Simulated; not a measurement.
## Energy profile

The step: CH₆F₂Si₂ ([CH3][Si]([F])([F])[SiH3]) + H₂O + HF → CH₄F₂OSi ([CH3][Si]([OH])([F])[F]) + SiH₄ + HF; bonds formed: Si1–O7, Si2–H8, H6–F9; bonds broken: Si1–Si2, H6–O7, H8–F9 (atoms numbered as in the saddle structure below).

```tsv
atom	x (Å)	y (Å)	z (Å)
Si1	-0.5967	0.4900	-0.3143
Si2	1.4710	-0.5851	-1.4744
F3	-1.9500	0.3690	-1.1634
F4	0.0940	1.6528	-1.2261
C5	-0.7925	1.3554	1.3072
H6	-0.1404	-1.4241	0.9818
O7	-0.9550	-1.2722	0.3075
H8	1.0579	-0.5221	0.2294
F9	1.0887	-1.1339	1.3638
H10	2.5325	0.4138	-1.7134
H11	2.0221	-1.9534	-1.3142
H12	0.4787	-0.6121	-2.5818
H13	-1.5865	0.9181	1.9157
H14	-1.0256	2.4055	1.1208
H15	0.1340	1.3043	1.8816
H16	-1.8323	-1.4061	0.6799
```

Electronic energies by CCSD(T) at an estimated basis limit (MP2 extrapolated from triple and quadruple zeta, plus CCSD(T) − MP2 in triple zeta), on PBE0-D4/def2-TZVP structures; CH₉F₃OSi₂, closed shell; no counterpoise correction. Basis: def2-TZVPP and def2-QZVPP; cores frozen in the correlated methods. Extrapolation: Hartree–Fock as exp(−7.88 √X), correlation as X^−2.97.

**Question.** Give the profile in eV, counted from the separated reactants. (An estimate is asked for; the value comes from the calculation.)

**Answer.** The calculation gives:
```json
{"point": "separated: CH₆F₂Si₂ (linked as [CH3][Si]([F])([F])[SiH3]; Si1, Si2, F3, F4, C5, H10, H11, H12, H13, H14, H15; singlet) + H₂O (H6, O7, H16; singlet) + HF (H8, F9; singlet)", "eV": "0.000"}
{"point": "start structure", "eV": "-0.382"}
{"point": "saddle", "eV": "1.405"}
{"point": "end structure", "eV": "-1.797"}
{"point": "separated: CH₄F₂OSi (linked as [CH3][Si]([OH])([F])[F]; Si1, F3, F4, C5, O7, H13, H14, H15, H16; singlet) + SiH₄ (Si2, H8, H10, H11, H12; singlet) + HF (H6, F9; singlet)", "eV": "-1.396"}
```

The T1 diagnostic stays at or below 0.013.

For scale, one of the runs: CCSD(T)/def2-TZVPP, 365 basis functions, launched by `dft run in.yaml --threads 4 --pin off --events-out ev --progress --plain --max-ram 46080MiB --backend cuda --devices 0, --max-vram 37GiB`. Hardware: 4 CPU threads of an AMD EPYC 7R13 and a share of one NVIDIA H100, shared host. Wall time 18 s; peak host memory 0.9 GiB.
